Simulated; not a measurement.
A set of 12 reactions (ligand exchange), with CCSD(T)/CBS values in kJ/mol:

```json
{"reaction": "`C[SiH](N)Cl` + `N[SiH](N)F` → `N[Si@H](F)N[Si@@H](N)Cl` + CH₄", "ΔE": "-72.1"}
{"reaction": "`BOC[SiH2]Cl` + `C[Si](O)(O)O` → `BO[Si](C)(O)O` + `OC[SiH2]Cl`", "ΔE": "12.4"}
{"reaction": "`CB[SiH2]BC` + `CNC` → `CBN(C)C` + `CB[SiH3]`", "ΔE": "-165.5"}
{"reaction": "`F[Si](F)(F)[SiH3]` + `[OH][Ga]([OH])[Br]` → `[OH][Ga]([Br])[O][SiH3]` + `F[SiH](F)F`", "ΔE": "-109.3"}
{"reaction": "`OC[SiH2][SiH2]O` + `O[SiH3]` → `O[SiH2][SiH2]O[SiH3]` + CH₃OH", "ΔE": "-116.8"}
{"reaction": "`O/[C]([GaH2])=N/[SiH3]` + `N#CO` → `N#C[O][GaH2]` + `O/C=N/[SiH3]`", "ΔE": "-98.7"}
{"reaction": "`N#[C][Ga]([Cl])[Cl]` + `CNC` → `C[N](C)[Ga]([Cl])[Cl]` + `C#N`", "ΔE": "-24.7"}
{"reaction": "`[NH2][Ga]([Cl])[Cl]` + CH₃OH → `C[O][Ga]([Cl])[Cl]` + NH₃", "ΔE": "-7.2"}
{"reaction": "`CB(N)N` + HCl → `NB(N)Cl` + CH₄", "ΔE": "-92.7"}
{"reaction": "`NB([SiH3])CF` + `NC(O)(F)F` → `OC(F)(F)N[SiH3]` + `NBCF`", "ΔE": "-63.4"}
{"reaction": "`[F][Al]([F])[SiH3]` + `[CH3][Ge][OH]` → `[CH3][Ge][O][SiH3]` + `[F][AlH][F]`", "ΔE": "-89.4"}
{"reaction": "`ClB1C[SiH]1[GeH3]` + `O[SiH2]F` → `F[SiH2][O][GeH3]` + `ClB1C[SiH2]1`", "ΔE": "-8.5"}
```

Program: an electronic-structure code. Geometries: PBE0-D4/def2-TZVP. ΔE: electronic, gas phase. CCSD(T)/CBS adds triple-zeta CCSD(T) − MP2 to the extrapolated MP2 energy (def2 sets, frozen cores). This one scheme is used for every species. Double bonds are as drawn, so ΔE can hold a change between cis and trans. Functionals use def2-TZVPP. B3LYP here is the variant with VWN-RPA as its local correlation; programs differ in this. For Br, Ga, Ge outer-core shells are correlated without core-valence functions, which leaves a few kJ/mol of doubt a bond. Scalar relativity is left out up to krypton. One conformer a species, not always the lowest.

Task: Give the mean, mean absolute and largest difference (level minus CCSD(T)/CBS, kJ/mol) for: PBE0-D4, B3LYP-D4, ωB97X-V, B2PLYP, PBE, r2SCAN, PBE0, B3LYP, HF/def2-TZVPP, MP2/def2-TZVPP, CCSD(T)/def2-TZVPP, HF/def2-QZVPP, SCS-MP2/def2-QZVPP, MP2/CBS(def2). (Best estimate.)

Result: Computed: 
```csv
level,mean,mean absolute,largest
PBE0-D4,7.3,7.9,20.3
B3LYP-D4,-1.8,3.5,-10.5
ωB97X-V,0.5,3.8,8.5
B2PLYP,-2.5,4.7,-16.2
PBE,12.2,12.9,33.2
r2SCAN,2.5,5.5,10.6
PBE0,8.6,9.6,21.2
B3LYP,0.5,5.6,-19.9
HF/def2-TZVPP,-11.5,16.5,-41.4
MP2/def2-TZVPP,-4.8,5.3,-11.4
CCSD(T)/def2-TZVPP,-0.7,2.2,5.3
HF/def2-QZVPP,-12.7,17.5,-43.1
SCS-MP2/def2-QZVPP,-6.6,7.1,-14.3
MP2/CBS(def2),-4.2,4.3,-10.8
```

The largest T1 diagnostic in the set is 0.015, for `N#C[O][GaH2]` (customary mark 0.02).

CCSD(T)/CBS is a level of theory with its own doubt, and the functionals carry their triple-zeta basis error, so these figures describe this set and don't rank the functionals.

Wall times of runs on species here (2 to 15 atoms): PBE0-D4/def2-TZVPP single point (45 runs), 0.2 to 8.5 s each on 2 to 4 threads, plus one NVIDIA H100 GPU for 2 of the runs; wB97X-V/def2-TZVPP single point (45 runs), 0.6 to 16 s each on 2 to 4 threads, plus one NVIDIA H100 GPU for 2 of the runs; PBE0-D4/def2-TZVP relaxation (45 runs), 0.65 s to 3.7 min each on 2 to 4 threads, plus one NVIDIA H100 GPU for 5 of the runs; PBE0-D4/def2-TZVP vibrational analysis (37 runs), 1.5 s to 7.9 min each on 2 to 4 threads, plus one NVIDIA H100 GPU for 3 of the runs. They ran on various AMD EPYC, Arm Neoverse and Intel Xeon processors (where recorded). Some hosts and some GPUs were shared, so the times are rough. The program was a development build.
